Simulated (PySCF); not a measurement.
# Calculated NMR data

Averaged over atoms made equivalent by symmetry, fast rotation or ring inversion, a single conformation, relativity neglected, no solvent model. Structure optimised with GFN2-xTB; σ from GIAO-PBE0/pcSseg-1; PySCF.

References, each an isolated molecule treated in the same way: TMS for $^{1}$H (σ = 31.72 ppm), $^{13}$C (σ = 186.93 ppm). Splittings of carbon signals by F and P are missing where no couplings were computed. Where no couplings were computed, multiplicities follow the n + 1 count of equivalent neighbours, and m marks all less simple cases (inequivalent or close neighbours, rings, F or P nearby). Shifts are as computed. Against solution values, carbons near 30 ppm lie about +3 ppm off and those near 130 ppm about +5 ppm. Of 1211 compounds with measured shifts, 218 miss one by over three times the rms of a fit or turn the order of signals round; such compounds aren't used in these exercises. OH and NH positions are gas-phase values without hydrogen bonding to other molecules.

Compound 1 (C$_{9}$H$_{11}$P). $^{1}$H NMR (500 MHz, computed): δ 7.67 (m, 2H), 7.65 (m, 2H), 7.60 (m, 1H), 2.50 (m, 3H), 2.14 (m, 3H). $^{13}$C{$^{1}$H} NMR (computed): δ 217.8 (C), 151.6 (C), 138.6 (CH), 133.6 (CH), 133.5 (CH), 31.5 (CH3), 30.2 (CH3). Structure: `InChI=1S/C9H11P/c1-8(2)10-9-6-4-3-5-7-9/h3-7H,1-2H3`.

Compound 2 (C$_{4}$H$_{6}$O$_{2}$). $^{1}$H NMR (500 MHz, computed): δ 5.54 (m, 1H), 5.46 (m, 1H), 5.44 (m, 1H), 1.46 (d, 3H). $^{13}$C{$^{1}$H} NMR (computed): δ 214.4, 102.9, 91.2, 19.5. Structure: SMILES C[C@@H]1OCC1=O.

Compound 3 (C$_{7}$H$_{13}$O$_{2}$P). $^{1}$H NMR (500 MHz, computed): δ 2.37 (br s, 1H), 2.14 (s, 3H), 1.21 (m, 9H). $^{13}$C{$^{1}$H} NMR (computed): δ 105.6, 80.1, 38.2, 23.6, 5.2. Structure: SMILES CC#C[P@@](=O)(O)C(C)(C)C.

Compound 4 (C$_{7}$H$_{13}$O$_{2}$P). $^{1}$H NMR (500 MHz, computed): δ 7.11 (m, 1H), 5.67 (m, 1H), 2.53 (m, 1H), 2.47 (m, 1H), 2.33 (m, 1H), 2.24 (br s, 1H), 2.24 (m, 1H), 2.20 (m, 1H), 2.04 (d, 3H), 1.91 (m, 1H), 1.87 (m, 1H). $^{13}$C{$^{1}$H} NMR (computed): δ 156.7 (CH), 130.6 (CH), 34.5 (CH), 23.6 (CH3), 20.9 (CH2), 20.3 (CH2), 20.3 (CH2). Structure: SMILES C(/C)=C\[P@](=O)(O)C1CCC1.

Run times: 4 timed runs behind this (PBE0/pcSseg-1 NMR shielding; inputs of 12 to 23 atoms) needed 14 s to 2.6 min of wall time each, on one thread of Arm Neoverse V1 (where recorded). Some hosts were shared, so the times are rough.
